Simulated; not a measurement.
W2+, 72 electrons, occupied as [Kr] 4d10 4f14 5s2 5p5 5d4 5f1 (not the ground configuration). All-electron calculation, Dirac Kohn-Sham, exchange-only B88, spin-unpolarised, spherical densities, finite nucleus; open shells fill j = l - 1/2 first; Fermi nuclear charge, rms radius 5.3658 fm. Program: a radial shooting solver on a logarithmic mesh with Libxc functionals.

Normalised radial functions P(r) = r R(r) (large component), r in bohr:

```
   r/bohr * 4f5/2, o 5d3/2 (the largest magnitude, 1.29, reaches the edge; | marks zero, & curves that meet)
 0.001524                             &
 0.002115                             &
 0.002913                             &
 0.004011                             &
 0.005568                             &
 0.007668                             &
  0.01064                             &
  0.01466                             &
  0.02035                             &
  0.02802                             *o
   0.0389                             *o
  0.05357                             |* o
  0.07378                             | * o
   0.1024                             |   *o
    0.141                             |    o  *
   0.1958                             |o             *
   0.2696                        o    |                     *
   0.3743                     o       |                          *
   0.5154                        o    |                         *
   0.7155                             |   o                *
   0.9854                             |            &
    1.357                             |     *          o
    1.884                             | *            o
    2.594                             |*       o
    3.601                             *   o
    4.959                             *o
    6.885                             &
    9.481                             &
    13.16                             &
    18.12                             &
```

4f5/2: eigenvalue -58.697 eV, 0 radial nodes, <r> = 0.600 bohr, 90 % of the charge inside 0.993 bohr. 5d3/2: eigenvalue -26.024 eV, 2 radial nodes at r = 0.209, 0.623 bohr, <r> = 1.73 bohr, 90 % of the charge inside 2.64 bohr.

Run time: the calculation behind this took 0.17 s (wall time) on one thread (processor not recorded).
